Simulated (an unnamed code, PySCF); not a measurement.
The unnamed code was given this input:
Unnamed-code input:
```yaml
crystal:
  periodic: [false, false, false]
  atoms:
    - {symbol: N, position_ang: [0.00830871, 0.14420838, 0.03600876]}
    - {symbol: H, position_ang: [-0.83900747, -0.45692595, -0.13059056]}
    - {symbol: H, position_ang: [0.78084648, -0.55253269, -0.12147079]}
basis:
  gaussian:
    orbitals: cc-pVDZ
hamiltonian:
  xc: cam_b3lyp
total_charge: -1
accuracy: high
```

**Question.** Convert this to an input for PySCF.

**Answer.** Several could match; the one computed here: 
```python
from pyscf import gto, scf, dft

mol = gto.M(
    atom='''
N     0.00830871    0.14420838    0.03600876
H    -0.83900747   -0.45692595   -0.13059056
H     0.78084648   -0.55253269   -0.12147079
''',
    basis='cc-pvdz',
    charge=-1,
    verbose=4,
)

mf = dft.RKS(mol)
mf.xc = 'camb3lyp'
mf.grids.atom_grid = (99, 590)
mf.grids.prune = None
mf.kernel()
```

Both were run: the unnamed code gave -55.811762 Eh and PySCF -55.811762 Eh, 0.000 mEh apart.
